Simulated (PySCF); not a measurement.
A GIAO shielding run with PySCF 2.14 (density fitting, non-relativistic, gas phase) on `C=CC[P@@]1(=S)C[C@@H]1[SiH3]`, C₅H₁₁PSSi:

```
{"job": {"kind": "nmr", "xc": "PBE0", "basis": "pcSseg-1"}, "charge": 0, "multiplicity": 1}
C     -2.513483     0.288925     1.213302
C     -2.209580    -0.123348    -0.005502
C     -1.394120    -1.332184    -0.287362
P      0.409801    -0.965166    -0.570220
S      1.544279    -2.447337    -1.103823
C      0.641585     0.755021    -1.101300
C      0.928976     0.482338     0.398697
Si     2.710873     0.625932     1.015552
H     -3.099493     1.175293     1.385168
H     -2.194663    -0.251729     2.089998
H     -2.544717     0.433068    -0.870775
H     -1.410513    -2.042022     0.546090
H     -1.727806    -1.851075    -1.191456
H      1.507894     0.947598    -1.722426
H     -0.201179     1.392070    -1.335065
H      0.166231     0.879619     1.061927
H      3.006593     2.059933     1.066202
H      2.757682     0.026859     2.348284
H      3.611837    -0.044545     0.085576
```

Hardware: 1 thread of an Arm Neoverse V1, shared host. The job also computes population analyses, field gradients, ring-centre shieldings.

Question: How large is the calculation?

Answer: 86 electrons, 212 basis functions and 1168 auxiliary functions.

Question: How long does it take?

Answer: 43 s of wall time, with 14 SCF cycles and 5 response iterations. Times on a shared host scatter by some tens of per cent.
